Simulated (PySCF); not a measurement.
C2H6AlF, singlet, at a GFN2-xTB geometry (such geometries of metal compounds can be far from the true shape).

The PySCF input:
```python
from pyscf import gto, scf, dft, tdscf

mol = gto.M(
    atom='''
Al   -0.018122    0.013841   -0.018150
C     1.808266   -0.200631   -0.776433
H     2.235444   -1.187839   -0.587723
H     2.517574    0.524854   -0.369295
H     1.788200   -0.049842   -1.860537
C    -0.745277   -0.556671    1.742736
H    -1.426969   -1.406597    1.640447
H    -1.330043    0.248003    2.199605
H     0.027221   -0.849799    2.455767
F    -1.105974    0.787233   -1.004459
''',
    basis='6-31g',
    charge=0,
    spin=0,
    verbose=4,
)

mf = dft.RKS(mol)
mf.xc = 'b3lyp'
mf.kernel()
td = mf.TDA()
td.nstates = 15
td.kernel()
td.analyze()
```

What does this run give for the number of basis functions, lowest excitation energy found, dipole moment, HOMO energy, HOMO-LUMO gap, six lowest excitation energies?


The number of basis functions is 52, the lowest excitation energy found is 5.77 eV and the dipole moment is 2.33 D. The HOMO energy is -7.61 eV and the HOMO-LUMO gap comes out as 6.97 eV. The six lowest of the 15 excitation energies are 5.77, 7.26, 7.71, 8.17, 8.26, 8.46 eV.
